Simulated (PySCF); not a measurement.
Isomers of C6H15OP.

All values: PBE0/pcSseg-1 (PySCF) at GFN2-xTB geometries, gas phase, one conformer each.

Question: Rank by the lowest IAO charge on any atom, highest value first.
A. `[CH3:1][CH2:2][CH2:3][PH:4][CH2:5][CH2:6][CH2:7][OH:8]` with C1–C2–C3–P4 -176°, C2–C3–P4–C5 -77°, C3–P4–C5–C6 -151°, P4–C5–C6–C7 -54°, C5–C6–C7–O8 61°
B. `[CH3:1][O:2][CH2:3][P:4]([CH3:5])[CH:6]([CH3:7])[CH3:8]` with C1–O2–C3–P4 -178°, O2–C3–P4–C5 54°, C3–P4–C6–C7 172°
C. `[CH3:1][C:2]([CH3:3])([CH3:4])[CH2:5][PH:6][CH2:7][OH:8]` with C2–C5–P6–C7 173°, C5–P6–C7–O8 -74°, P6–C7–O8–H -61°
D. `[CH3:1][CH2:2][CH2:3][CH2:4][P@H:5](=[O:6])[CH2:7][CH3:8]` with C1–C2–C3–C4 -179°, C2–C3–C4–P5 -62°, C3–C4–P5–O6 -43°, C4–P5–C7–C8 -176°

Answer: A (-0.525 e), C (-0.542 e), B (-0.609 e), D (-0.932 e).

Question: Rank by the highest IAO charge on any atom, highest value first.
A. `[CH3:1][C:2]([CH3:3])([CH3:4])[CH2:5][PH:6][CH2:7][OH:8]` with C2–C5–P6–C7 173°, C5–P6–C7–O8 -74°, P6–C7–O8–H -61°
B. `[CH3:1][CH2:2][P@H:3](=[O:4])[CH2:5][CH:6]([CH3:7])[CH3:8]` with C1–C2–P3–O4 -178°, C2–P3–C5–C6 169°, P3–C5–C6–C7 62°
C. `[CH3:1][CH:2]([CH3:3])[CH2:4][P:5]([CH3:6])([CH3:7])=[O:8]` with C1–C2–C4–P5 178°, C2–C4–P5–C6 -50°
D. `[CH3:1][CH2:2][P@@H:3](=[O:4])[C:5]([CH3:6])([CH3:7])[CH3:8]` with C1–C2–P3–O4 56°
E. `[CH3:1][CH2:2][P:3](=[O:4])([CH2:5][CH3:6])[CH2:7][CH3:8]` with C1–C2–P3–O4 -56°, C2–P3–C5–C6 -177°, C2–P3–C7–C8 56°
F. `[CH3:1][O:2][CH2:3][P:4]([CH3:5])[CH:6]([CH3:7])[CH3:8]` with C1–O2–C3–P4 -178°, O2–C3–P4–C5 54°, C3–P4–C6–C7 172°

Answer: C (+1.528 e), E (+1.510 e), B (+1.411 e), D (+1.389 e), F (+0.463 e), A (+0.348 e).

Question: Rank by HOMO energy, lowest first.
A. `[CH3:1][CH2:2][CH2:3][PH:4][CH2:5][CH2:6][CH2:7][OH:8]` with C1–C2–C3–P4 -176°, C2–C3–P4–C5 -77°, C3–P4–C5–C6 -151°, P4–C5–C6–C7 -54°, C5–C6–C7–O8 61°
B. `[CH3:1][O:2][CH2:3][P:4]([CH3:5])[CH:6]([CH3:7])[CH3:8]` with C1–O2–C3–P4 -178°, O2–C3–P4–C5 54°, C3–P4–C6–C7 172°
C. `[CH3:1][C:2]([CH3:3])([CH3:4])[CH2:5][PH:6][CH2:7][OH:8]` with C2–C5–P6–C7 173°, C5–P6–C7–O8 -74°, P6–C7–O8–H -61°
D. `[CH3:1][CH2:2][P:3](=[O:4])([CH2:5][CH3:6])[CH2:7][CH3:8]` with C1–C2–P3–O4 -56°, C2–P3–C5–C6 -177°, C2–P3–C7–C8 56°
E. `[CH3:1][CH2:2][C@@H:3]([CH3:4])[P@H:5](=[O:6])[CH2:7][CH3:8]` with C1–C2–C3–C4 -179°, C2–C3–P5–O6 -47°, C3–P5–C7–C8 -172°

Answer: E (-7.50 eV), D (-7.27 eV), C (-6.90 eV), B (-6.52 eV), A (-6.15 eV).

All values together:

```tsv
SMILES	μ (D)	HOMO (eV)	LUMO (eV)	lowest IAO charge (e)	highest IAO charge (e)	lowest Hirshfeld charge (e)	highest Hirshfeld charge (e)
CC(C)CP(C)(C)=O	3.98	-7.30	0.92	-0.937 (O)	+1.528 (P)	-0.408 (O)	+0.443 (P)
CCP(=O)(CC)CC	3.97	-7.27	0.88	-0.944 (O)	+1.510 (P)	-0.409 (O)	+0.435 (P)
CCC[PH](=O)CCC	4.07	-7.44	0.98	-0.938 (O)	+1.405 (P)	-0.407 (O)	+0.411 (P)
COCP(C)C(C)C	1.62	-6.52	1.26	-0.609 (C)	+0.463 (P)	-0.171 (C)	+0.140 (P)
CC[P@H](=O)CC(C)C	3.87	-7.47	1.08	-0.933 (O)	+1.411 (P)	-0.405 (O)	+0.411 (P)
CCCCP(C)(C)=O	3.95	-7.39	0.98	-0.938 (O)	+1.537 (P)	-0.414 (O)	+0.442 (P)
CCCPCCCO	2.54	-6.15	0.94	-0.525 (O)	+0.353 (P)	-0.199 (O)	+0.163 (H)
CCCC[P@H](=O)CC	3.66	-7.57	1.15	-0.932 (O)	+1.406 (P)	-0.398 (O)	+0.413 (P)
CC[P@@H](=O)C(C)(C)C	3.80	-7.42	1.08	-0.933 (O)	+1.389 (P)	-0.396 (O)	+0.410 (P)
CC[C@@H](C)[P@H](=O)CC	3.67	-7.50	1.09	-0.932 (O)	+1.392 (P)	-0.396 (O)	+0.411 (P)
CC(C)(C)CPCO	0.80	-6.90	0.53	-0.542 (O)	+0.348 (H)	-0.229 (O)	+0.161 (H)
CCC(C)(C)[P@@H](C)=O	3.84	-7.42	1.08	-0.933 (O)	+1.397 (P)	-0.401 (O)	+0.410 (P)
```

Conformers: `[CH3:1][CH:2]([CH3:3])[CH2:4][P:5]([CH3:6])([CH3:7])=[O:8]` with C1–C2–C4–P5 178°, C2–C4–P5–C6 -50°; `[CH3:1][CH2:2][P:3](=[O:4])([CH2:5][CH3:6])[CH2:7][CH3:8]` with C1–C2–P3–O4 -56°, C2–P3–C5–C6 -177°, C2–P3–C7–C8 56°; `[CH3:1][CH2:2][CH2:3][PH:4](=[O:5])[CH2:6][CH2:7][CH3:8]` with C1–C2–C3–P4 62°, C2–C3–P4–O5 171°, C3–P4–C6–C7 166°, P4–C6–C7–C8 65°; `[CH3:1][O:2][CH2:3][P:4]([CH3:5])[CH:6]([CH3:7])[CH3:8]` with C1–O2–C3–P4 -178°, O2–C3–P4–C5 54°, C3–P4–C6–C7 172°; `[CH3:1][CH2:2][P@H:3](=[O:4])[CH2:5][CH:6]([CH3:7])[CH3:8]` with C1–C2–P3–O4 -178°, C2–P3–C5–C6 169°, P3–C5–C6–C7 62°; `[CH3:1][CH2:2][CH2:3][CH2:4][P:5]([CH3:6])([CH3:7])=[O:8]` with C1–C2–C3–C4 -179°, C2–C3–C4–P5 174°, C3–C4–P5–C6 -176°; `[CH3:1][CH2:2][CH2:3][PH:4][CH2:5][CH2:6][CH2:7][OH:8]` with C1–C2–C3–P4 -176°, C2–C3–P4–C5 -77°, C3–P4–C5–C6 -151°, P4–C5–C6–C7 -54°, C5–C6–C7–O8 61°; `[CH3:1][CH2:2][CH2:3][CH2:4][P@H:5](=[O:6])[CH2:7][CH3:8]` with C1–C2–C3–C4 -179°, C2–C3–C4–P5 -62°, C3–C4–P5–O6 -43°, C4–P5–C7–C8 -176°; `[CH3:1][CH2:2][P@@H:3](=[O:4])[C:5]([CH3:6])([CH3:7])[CH3:8]` with C1–C2–P3–O4 56°; `[CH3:1][CH2:2][C@@H:3]([CH3:4])[P@H:5](=[O:6])[CH2:7][CH3:8]` with C1–C2–C3–C4 -179°, C2–C3–P5–O6 -47°, C3–P5–C7–C8 -172°; `[CH3:1][C:2]([CH3:3])([CH3:4])[CH2:5][PH:6][CH2:7][OH:8]` with C2–C5–P6–C7 173°, C5–P6–C7–O8 -74°, P6–C7–O8–H -61°; `[CH3:1][CH2:2][C:3]([CH3:4])([CH3:5])[P@@H:6]([CH3:7])=[O:8]` with C1–C2–C3–C4 -174°, C2–C3–P6–C7 -172°.

Run times: 12 timed runs behind this (PBE0/pcSseg-1 NMR shielding; inputs of 23 atoms) took 38 s to 2.6 min of wall time each (median 56 s), on one thread of various AMD EPYC, Arm Neoverse and Intel Xeon processors (where recorded). Some hosts were shared, so the times are rough.
